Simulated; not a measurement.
Geometry (Å), basis aug-cc-pV(T+d)Z:
```xyz
2

Al     0.00000     0.00000    -0.11473
H      0.00000     0.00000     1.49143
```

Output of a run of the program:

```
WARN dft: RAYON_NUM_THREADS=1 ignored (pool sized by the plan → 1); use --threads N
Functional definition: HF
integrals: 0.08 GiB planned
461 factors; integrals over basis functions are off by at most 1.4e-3 eV
mean field: 0.11 GiB planned
mean field evaluation 1: about -6589.9184 eV, gradient 7.0e0 eV
mean field evaluation 2: about -6589.9187 eV, gradient 7.0e0 eV
mean field evaluation 4: about -6590.4847 eV, gradient 9.8e-1 eV
mean field evaluation 8: about -6590.5097 eV, gradient 2.7e-3 eV
mean field evaluation 16: about -6590.5097 eV, gradient 4.1e-6 eV
mean field -6590.50968281 eV, -242.1967636353 hartree, gradient 4.1e-6 eV, S^2 0.777165; 0 other end points of the search recorded, 0 dependent functions left out
5 core orbitals not correlated
reference -6590.50968281 eV, -242.1967636353 hartree; 2, 1 occupied and 71, 72 virtual orbitals, 461 factors
second order -0.91843098 eV of doubles, -0.00000000 eV of singles
coupled cluster: 0.22 GiB planned
cycle   1  -1.11398751 eV  change   -2.0e-1 eV  update   4.5e-2
cycle   2  -1.24274936 eV  change   -1.3e-1 eV  update   2.3e-2
cycle   3  -1.25192776 eV  change   -9.2e-3 eV  update   7.4e-3
cycle   4  -1.25452923 eV  change   -2.6e-3 eV  update   2.5e-3
cycle   5  -1.25466040 eV  change   -1.3e-4 eV  update   1.2e-3
cycle   6  -1.25475130 eV  change   -9.1e-5 eV  update   4.4e-4
cycle   7  -1.25485510 eV  change   -1.0e-4 eV  update   1.3e-4
cycle   8  -1.25480868 eV  change    4.6e-5 eV  update   3.4e-5
cycle   9  -1.25479840 eV  change    1.0e-5 eV  update   1.1e-5
cycle  10  -1.25480251 eV  change   -4.1e-6 eV  update   3.4e-6
cycle  11  -1.25480276 eV  change   -2.5e-7 eV  update   9.1e-7
perturbative correction -0.01670421 eV, -0.0006138685 hartree
Total energy: -6591.78118978 eV, -242.2434906546 hartree
```

### Question
Write an input that produces this run.

### Answer
This is not unique; one that fits is 
```yaml
crystal:
  periodic: [false, false, false]
  atoms:
    - {symbol: Al, position_ang: [-0.00000000, -0.00000000, -0.11472573]}
    - {symbol: H, position_ang: [0.00000000, 0.00000000, 1.49143454]}
basis:
  gaussian:
    orbitals: aug-cc-pV_T+d_Z.json
total_charge: 1
magnetization: {spin_polarized: true, initial_magnetization: 1}
correlation: {method: ccsd_t, electrons: outside_noble_gas}
``` A basis named .json is the Basis Set Exchange file of that set.

Keys are those of the program.
